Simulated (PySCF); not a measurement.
ReCp(CO)2(AsH3), C7H8AsO2Re (singlet state).
SMILES: `[O+]#[C-]->[Re+]1234(<-[AsH3])(<-[C-]#[O+])<-[cH]5[cH]->1[cH]->2[cH-]->3[cH]->45`

The closed-shell ground state was solved at several levels (PySCF, density fitting, gas phase). Isolated species at its PBE0-D3(BJ)/def2-SVP geometry, gas phase. Atoms past krypton carry effective core potentials; spin–orbit coupling is left out.

| level | basis functions | total energy (Eh) | HOMO (eV) | LUMO (eV) | gap (eV) | dipole (D) |
| --- | --- | --- | --- | --- | --- | --- |
| wB97X-D/pcSseg-1 (def2-TZVP on Re) | 274 | -2735.9582 | -7.70 | 1.34 | 9.04 | 4.50 |
| PBE0/pcSseg-1 (def2-TZVP on Re) | 274 | -2735.2525 | -6.03 | -0.39 | 5.64 | 4.43 |

(1) Estimate the row for B3LYP/def2-SVPD, a basis of 323 functions; the other rows only guide the guess.

(2) Over all these levels, which gives the widest orbital gap and which the narrowest?

(3) How far do the dipole and the HOMO energy spread over the levels?

## Answers

(1) Total energy -2735.7567 Eh, HOMO -5.91 eV, LUMO -0.85 eV, gap 5.06 eV, dipole 4.52 D.

(2) wB97X-D/pcSseg-1 (def2-TZVP on Re) (range-separated hybrid) has the widest, 9.04 eV, and B3LYP/def2-SVPD (global hybrid, 20 % exact exchange) the narrowest, 5.06 eV. Functional and basis both differ between the two, so the spread mixes both effects.

(3) The dipole runs from 4.43 to 4.52 D (mean 4.48 D) and the HOMO from -7.70 to -5.91 eV.

wB97X-D is run here without its empirical dispersion term; that term would change no orbital, density or response property at a fixed geometry.

Wall times with 19 atoms in the input: PBE0/pcSseg-1 Re:def2-TZVP NMR shielding, 1.9 min; wB97X-D/pcSseg-1 Re:def2-TZVP NMR shielding, 2 min; TDDFT B3LYP/def2-SVPD, 3.1 min. They ran on one thread of Arm Neoverse V1. Each time covers all that its run computed. The hosts were shared with other jobs.
